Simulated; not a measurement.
Reaction (cleavage of the Si–Ga bond): `[SiH3][Ga]1[O][SiH2][S]1` + `OCS` → `[SiH3]OCS` + `[O]1[SiH2][S][GaH]1`

Program: an electronic-structure code. Geometries: PBE0-D4/def2-TZVP. ΔE: electronic, gas phase. CCSD(T)/CBS is the MP2 limit (def2-TZVPP, def2-QZVPP) plus CCSD(T) − MP2 in def2-TZVPP, frozen cores. DFT in def2-TZVPP. For Ga outer-core shells are correlated without core-valence functions, which leaves a few kJ/mol of doubt a bond. Scalar relativity is left out up to krypton. Each species was taken in one conformer, which may not be the lowest.

`[SiH3][Ga]1[O][SiH2][S]1`:

Cartesian coordinates in Å:
```
Si 1.624 -1.235 1.462
Ga -0.080 -0.155 0.188
O 0.117 1.010 -1.218
Si -1.485 1.263 -1.498
S -2.290 -0.015 0.053
H 0.996 -2.073 2.514
H 2.487 -0.201 2.087
H 2.436 -2.086 0.556
H -1.891 2.677 -1.298
H -1.914 0.814 -2.846
```

`OCS`:

```xyz
7

O    -1.002    0.235   -0.698
C    -0.094   -0.236    0.266
S     1.078    1.047    0.709
H    -1.586   -0.491   -0.939
H    -0.589   -0.493    1.210
H     0.453   -1.117   -0.088
H     1.740    1.055   -0.459
```

`[SiH3]OCS`:

Z-matrix (Å, degrees):
```
Si
O 1 1.649
H 1 1.479 2 106.2
H 1 1.489 2 110.5 3 -120.0
H 1 1.489 2 110.7 3 120.2
C 2 1.400 1 122.5 3 178.9
S 6 1.798 2 112.1 1 179.7
H 6 1.096 2 111.3 1 62.9
H 6 1.095 2 111.0 1 -57.8
H 7 1.343 6 96.4 2 71.5
```

`[O]1[SiH2][S][GaH]1`:

Cartesian coordinates in Å:
```
O 0.785 0.756 0.444
Si -0.318 -0.356 0.952
S -1.043 -0.987 -0.994
Ga 0.497 0.550 -1.349
H 0.297 -1.487 1.690
H -1.407 0.238 1.766
H 1.189 1.286 -2.510
```

```json
{"level": "PBE-D4", "ΔE (kJ/mol)": "-38.7", "difference from CCSD(T)/CBS": "16.0"}
{"level": "r2SCANh-D4", "ΔE (kJ/mol)": "-55.5", "difference from CCSD(T)/CBS": "-0.8"}
{"level": "r2SCAN0-D4", "ΔE (kJ/mol)": "-56.4", "difference from CCSD(T)/CBS": "-1.7"}
{"level": "ωB97M-V", "ΔE (kJ/mol)": "-61.2", "difference from CCSD(T)/CBS": "-6.5"}
{"level": "PBE", "ΔE (kJ/mol)": "-38.6", "difference from CCSD(T)/CBS": "16.1"}
{"level": "BLYP", "ΔE (kJ/mol)": "-51.9", "difference from CCSD(T)/CBS": "2.8"}
{"level": "MP2/def2-TZVPP", "ΔE (kJ/mol)": "-64.7", "difference from CCSD(T)/CBS": "-10.0"}
{"level": "SCS-MP2/def2-TZVPP", "ΔE (kJ/mol)": "-68.1", "difference from CCSD(T)/CBS": "-13.4"}
{"level": "MP2/def2-QZVPP", "ΔE (kJ/mol)": "-63.4", "difference from CCSD(T)/CBS": "-8.7"}
{"level": "SCS-MP2/def2-QZVPP", "ΔE (kJ/mol)": "-67.2", "difference from CCSD(T)/CBS": "-12.5"}
{"level": "CCSD(T)/CBS", "ΔE (kJ/mol)": "-54.7", "difference from CCSD(T)/CBS": "0"}
```

Largest T1 diagnostic among the species: 0.015.

From PBE to PBE0 (25 % exact exchange), in def2-TZVPP and without D4, ΔE moves by −5.9 kJ/mol. Leaving LDA and LC-ωPBE aside and taking each functional with its dispersion term where it has one, the values, not all of them listed here, spread over 26.1 kJ/mol, from CAM-B3LYP-D4 to PBE-D4. LDA lies −6.9 kJ/mol from PBE without D4.

CCSD(T)/CBS has its own doubt, a few kJ/mol and more with outer-core shells, so smaller differences from it don't rank the levels.

Wall-clock times of runs on species here (7 to 10 atoms): PBE-D4/def2-TZVPP single point (4 runs), 1.1 to 4.2 s each on 2 threads, plus one NVIDIA H100 GPU for one of the runs; LC-wPBE/def2-TZVPP single point (4 runs), 1.2 to 4.4 s each on 2 threads, plus one NVIDIA H100 GPU for one of the runs; r2SCANh-D4/def2-TZVPP single point (4 runs), 1.9 to 10 s each on 2 threads, plus one NVIDIA H100 GPU for one of the runs; B97M-V/def2-TZVPP single point (4 runs), 3.3 to 15 s each on 2 threads, plus one NVIDIA H100 GPU for one of the runs; PBE0-D4/def2-TZVP relaxation (4 runs), 11 to 87 s each on 2 threads, plus one NVIDIA H100 GPU for one of the runs; PBE0-D4/def2-TZVP vibrational analysis (4 runs), 35 s to 2.8 min each on 2 threads, plus one NVIDIA H100 GPU for one of the runs. They ran on various AMD EPYC, Arm Neoverse and Intel Xeon processors. The hosts and some GPUs were shared with other jobs. The program was a development build.
